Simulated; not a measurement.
Born–Oppenheimer molecular dynamics of CH₉FOSi₃ (15 atoms, charge 0, multiplicity 1). It starts from a relaxed structure.

Theory: RKS PBE-D4/STO-3G.

```yaml
ensemble: NVT, Nosé–Hoover chain
time_step: 0.5 fs
steps_asked: 553
set_temperature: 50 K
thermostat: time constant 50 fs, chain length 5
temperature_schedule: 138 steps to 50 K, then 414 steps to 100 K
seed: 676566
```

First frame:

```xyz
15
Properties=species:S:1:pos:R:3
C -0.936 -1.694 0.674
Si 0.892 -1.610 0.214
Si 1.364 0.577 -0.087
Si -0.509 1.596 -0.910
O -0.857 3.186 -0.325
F -1.848 0.642 -0.559
H -1.463 -0.835 0.179
H -1.076 -1.598 1.763
H -1.401 -2.640 0.358
H 1.118 -2.335 -1.030
H 1.732 -2.228 1.234
H 1.722 1.212 1.175
H 2.483 0.800 -0.995
H -0.483 1.780 -2.365
H -0.760 3.097 0.701
```

**Question.** How far do the bonds stretch over the last three quarters of this one trajectory? (Pairs bonded in most of those frames.)

**Answer.** 
| bond | mean (Å) | spread (Å) | shortest | longest |
| --- | --- | --- | --- | --- |
| C1–Si2 | 1.887 | 0.005 | 1.88 | 1.90 |
| C1–H7 | 1.123 | 0.009 | 1.11 | 1.14 |
| C1–H8 | 1.104 | 0.024 | 1.06 | 1.15 |
| C1–H9 | 1.103 | 0.017 | 1.07 | 1.14 |
| Si2–Si3 | 2.258 | 0.009 | 2.24 | 2.27 |
| Si2–H10 | 1.458 | 0.012 | 1.44 | 1.48 |
| Si2–H11 | 1.459 | 0.012 | 1.44 | 1.48 |
| Si3–Si4 | 2.286 | 0.018 | 2.25 | 2.32 |
| Si3–H12 | 1.459 | 0.011 | 1.43 | 1.48 |
| Si3–H13 | 1.458 | 0.015 | 1.44 | 1.48 |
| Si4–O5 | 1.730 | 0.011 | 1.71 | 1.75 |
| Si4–F6 | 1.680 | 0.015 | 1.66 | 1.71 |
| Si4–H14 | 1.466 | 0.006 | 1.46 | 1.48 |
| O5–H15 | 1.035 | 0.002 | 1.03 | 1.04 |

Mean temperature of the second half: 66 K. The conserved energy stayed within 0.13 meV per atom of its start (net change 0.063 meV per atom), so the integration is sound. The schedule's set-point averaged 83 K over the second half and the system 66 K, so it lags behind the ramp. A run of 0.28 ps of so small a system gives no equilibrium averages. Limits of this set-up: minimal basis.

Time of the run: 19 min on 1 thread of Intel(R) Xeon(R) Platinum 8488C (Sapphire Rapids) (shared host), peak memory 0.11 GiB.
